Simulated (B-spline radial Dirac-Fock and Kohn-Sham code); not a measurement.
## Form factor and incoherent scattering function of Am³⁴⁺

System: americium as Am³⁴⁺ in the configuration [Kr] 4d10 4f14 5s1.

Input file task.json (cfg lists n, l and occupation; rrms is the nuclear radius in fm):

```json
{"items": [{
  "Z": 95,
  "q": 34,
  "cfg": [[1, 0, 2], [2, 0, 2], [2, 1, 6], [3, 0, 2], [3, 1, 6], [3, 2, 10], [4, 0, 2], [4, 1, 6], [4, 2, 10], [4, 3, 14], [5, 0, 1]],
  "A": 243,
  "rrms": 5.9048,
  "do": ["scatter"],
  "s": [0.0, 0.05, 0.1, 0.15, 0.2, 0.25, 0.3, 0.35, 0.4, 0.45, 0.5, 0.6, 0.7, 0.8, 0.9, 1.0, 1.1, 1.2, 1.4, 1.6, 1.8, 2.0, 2.5, 3.0, 3.5, 4.0, 5.0, 6.0],
  "pz": [0, 0.1, 0.13, 0.18, 0.24, 0.33, 0.44, 0.59, 0.79, 1.1, 1.4, 1.9, 2.6, 3.5, 4.7, 6.3, 8.5, 11.0, 15.0, 21.0, 28.0],
  "hv_scatter": [1000, 5000, 10000, 17479.3, 30000, 50000, 100000, 1000000]
}]}
```

Command: `python xray_run.py task.json out`

Calculated with a radial finite-basis atomic code, using Dirac-Fock orbitals of the configuration average with a finite nucleus. f₀ is the Fourier transform of the spherical electron density, S the Waller-Hartree incoherent function, and s = sin θ/λ. The electron scattering factor follows from the Mott-Bethe formula f_e = 0.023934 Å⁻¹·(Z − f₀)/s².

```
s (Å⁻¹)      f₀       S  f_e (Å)
      0  61.000   0.000        –
   0.05  60.915   0.067  326.315
    0.1  60.661   0.266   82.186
   0.15  60.242   0.591   36.973
    0.2  59.663   1.035   21.144
   0.25  58.931   1.585   13.812
    0.3  58.056   2.230    9.825
   0.35  57.047   2.955    7.415
    0.4  55.918   3.747    5.846
   0.45  54.681   4.592    4.765
    0.5  53.350   5.478    3.987
    0.6  50.463   7.332    2.961
    0.7  47.369   9.239    2.327
    0.8  44.180  11.154    1.901
    0.9  40.991  13.046    1.596
      1  37.885  14.893    1.367
    1.1  34.928  16.682    1.188
    1.2  32.166  18.400    1.044
    1.4  27.336  21.605    0.826
    1.6  23.480  24.515    0.669
    1.8  20.525  27.181    0.550
      2  18.314  29.659    0.459
    2.5  14.877  35.176    0.307
      3  12.743  39.659    0.219
    3.5  10.913  43.093    0.164
      4   9.238  45.704    0.128
      5   6.727  49.443    0.085
      6   5.380  52.049    0.060
```

f₀ starts at the number of electrons, 61, and has fallen to half at s ≈ 1.27 Å⁻¹. The sum of ⟨r²⟩ over the electrons is 4.615 bohr². For an ion f_e diverges as s goes to zero, because of the net charge.
